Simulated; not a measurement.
`N=[CH][GaH][CH2]N` + NH₃ → `N=[CH][GaH][NH2]` + CH₃NH₂  (ligand exchange at a Ga–C bond)

Gas-phase electronic energies from the program, PBE0-D4/def2-TZVP geometries. CBS: MP2 limit from def2 TZ/QZ plus the TZ coupled-cluster correction, frozen cores. This one scheme is used for every species. Functionals use def2-TZVPP. B3LYP here is the variant with VWN-RPA as its local correlation; programs differ in this. HSE06 is defined as in plane-wave codes. For Ga outer-core shells are correlated without core-valence functions, which leaves a few kJ/mol of doubt a bond. Scalar relativity is left out up to krypton. One conformer a species, not always the lowest.

`N=[CH][GaH][CH2]N`:

Z-matrix (Å, degrees):
```
C
N 1 1.463
Ga 1 1.990 2 118.7
H 1 1.096 2 108.7 3 -124.2
H 1 1.095 2 109.0 3 122.9
H 2 1.012 1 110.9 3 56.2
H 2 1.012 1 110.7 3 -61.2
C 3 1.992 1 119.7 2 164.5
H 3 1.582 1 120.9 2 -10.9
N 8 1.274 3 113.2 1 -45.5
H 8 1.102 3 125.3 1 138.3
H 10 1.025 8 112.2 3 -175.8
```

NH₃:

Z-matrix (Å, degrees):
```
N
H 1 1.013
H 1 1.013 2 107.1
H 1 1.013 2 107.1 3 -114.5
```

`N=[CH][GaH][NH2]`:

Cartesian coordinates in Å:
```
N 1.279 -0.890 0.892
C 1.350 -0.071 -0.079
Ga -0.375 0.663 -0.736
N -1.785 0.021 0.190
H 2.203 -1.227 1.177
H 2.320 0.207 -0.520
H -0.590 1.677 -1.904
H -1.651 -0.632 0.944
H -2.750 0.251 0.035
```

CH₃NH₂:

```xyz
7

C    -0.252    0.506   -0.057
N     0.265   -0.776    0.390
H     0.011    0.786   -1.088
H     0.113    1.294    0.605
H    -1.341    0.504    0.020
H     1.275   -0.792    0.336
H    -0.070   -1.523   -0.206
```

(1) Is it downhill or uphill in electronic energy at CCSD(T)/CBS, and by how much? (An estimate is asked.)

(2) What do these levels give: r2SCANh-D4, ωB97X-V, revPBE, r2SCAN, B3LYP, r2SCANh, r2SCAN0, HSE06, RPA@PBE/def2-TZVPP, SCS-MP2/def2-TZVPP, HF/def2-QZVPP, CCSD/CBS(def2)? (An estimate is asked.)

Largest T1 diagnostic among the species: 0.014.

Answers

(1) The calculation gave: Downhill: ΔE = -86.0 kJ/mol.

(2) The program gave: r2SCANh-D4 -85.2, ωB97X-V -86.1, revPBE -76.4, r2SCAN -85.4, B3LYP -86.2, r2SCANh -85.9, r2SCAN0 -86.6, HSE06 -81.3, RPA@PBE/def2-TZVPP -85.7, SCS-MP2/def2-TZVPP -89.3, HF/def2-QZVPP -97.0, CCSD/CBS(def2) -87.2 kJ/mol.

From BLYP to BHLYP (50 % exact exchange), in def2-TZVPP and without D4, ΔE moves by −7.6 kJ/mol. In def2-TZVPP, CCSD(T) changes the Hartree–Fock value by +10.0 kJ/mol (the triples alone add +1.2 kJ/mol) and MP2 changes it by +8.7 kJ/mol.

Wall times of runs on species here (4 to 12 atoms): PBE0-D4/def2-TZVPP single point (4 runs), 0.46 to 3.7 s each on 2 to 4 threads; wB97X-V/def2-TZVPP single point (4 runs), 1.9 to 9 s each on 2 to 4 threads; CCSD(T)/def2-QZVPP single point (2 runs), 10 to 27 s each on 2 threads, plus one NVIDIA H100 GPU for one of the runs; PBE0-D4/def2-TZVP vibrational analysis (4 runs), 7.5 s to 3.3 min each on 2 to 4 threads, plus one NVIDIA H100 GPU for one of the runs. They ran on AMD EPYC 7R13 or Arm Neoverse V2 (where recorded). Some hosts and some GPUs were shared, so the times are rough. The program was a development build.
